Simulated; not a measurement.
Input:

```yaml
crystal:
  periodic: [false, false, false]
  atoms:
    - { symbol: B, position_ang: [0.2491, 1.1354, 0.3613] }
    - { symbol: Si, position_ang: [0.4076, -1.1287, 0.3985] }
    - { symbol: "N", position_ang: [-0.6231, 1.0491, -0.7015] }
    - { symbol: H, position_ang: [-0.6748, -0.263, -0.878] }
    - { symbol: Cl, position_ang: [0.7147, 2.5999, 1.1261] }
    - { symbol: H, position_ang: [-0.9664, -1.5793, 0.6859] }
    - { symbol: H, position_ang: [0.7833, -1.5427, -0.9716] }
    - { symbol: H, position_ang: [1.2725, -1.922, 1.2783] }
    - { symbol: H, position_ang: [-1.163, 1.6513, -1.299] }
basis:
  gaussian: { orbitals: def2-SVP }
hamiltonian:
  xc: pbe0
relax:
  f_tol: 0.15
  max_steps: 25
  restrain:
    - { distance: [3, 1], at: 2.72, k: 30.0 }
    - { distance: [0, 1], at: 1.95, k: 30.0 }
    - { distance: [3, 2], at: 1.02, k: 30.0 }
```

Run as:

```bash
$ dft run input.yaml --threads 2 --pin off --max-ram 3072MiB --backend cpu --events-out ev --progress --plain --runs-dir out
```

Hardware: 2 threads of Intel(R) Xeon(R) Platinum 8488C (Sapphire Rapids) (shared host).

Problem. Roughly how long does this run take, and how much memory?

Solution. 25 s, with a peak of 0.19 GiB, for 15 ionic steps.
